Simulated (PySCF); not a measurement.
F4Ga2H2, neutral, multiplicity 1. Atoms are numbered in the order given.

```xyz
8

Ga    -0.4224     1.4242     0.0000
Ga     0.4224    -1.4242     0.0000
H      1.8942    -1.8621     0.0000
F      1.0245     2.4051     0.0000
F      0.0000     0.0000     1.2339
H     -1.8942     1.8621     0.0000
F      0.0000     0.0000    -1.2339
F     -1.0245    -2.4051     0.0000
```
Charge 0, spin multiplicity 1.

Coordinates come from a TPSSh-D3(BJ)/def2-SVP optimisation. The isomer is the one that the SMILES or the coordinates give; other isomers of the formula were not compared.

Computed with B3LYP/pcSseg-1 in PySCF.

GIAO shieldings, no solvent; atoms alike by connectivity are averaged. δ = σ(ref) − σ: ¹H against TMS (σ = 31.68 ppm); ¹⁹F against CFCl3 (σ = 161.7 ppm), references at their B3LYP-D3(BJ)/def2-TZVP geometries, non-relativistic.

| nucleus | atoms | count | δ (ppm) |
|---|---|---|---|
| ¹H | H3, H6 | 2 | 5.42 |
| ¹⁹F | F5, F7 | 2 | -162.6 |
| ¹⁹F | F4, F8 | 2 | -172.6 |
